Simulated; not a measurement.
Question: The mean radii <r> (bohr) of the occupied orbitals of an atom or ion are listed with their occupations. Method: scalar-relativistic Kohn-Sham, LDA (Slater exchange, VWN5 correlation), spin-polarised, spherical densities, finite nucleus; Fermi nuclear charge, rms radius of each element as measured or else 0.836 A^(1/3) + 0.57 fm; computed with a radial shooting solver on a logarithmic mesh with Libxc functionals.

| orbital | occ. | <r> |
|---|---|---|
| 1s | 2 | 0.01433 |
| 2s | 2 | 0.05943 |
| 2p | 6 | 0.05462 |

Name the element and its charge. Open shells, if any, are filled with parallel spins first.

Answer: Z = 89, actinium, charge +79: Ac79+ in [Ne]. The 1s radius gives Z: for a bare nucleus <r> = (2 gamma + 1)/(2Z) with gamma = sqrt(1 - (Z/c)^2), 0.01416 bohr for Z = 89, and screening makes it slightly larger (0.01433 here). The occupations add up to 10, and the charge is Z minus that.

Cost: the calculation behind this took 0.07 s on one thread (processor not recorded).
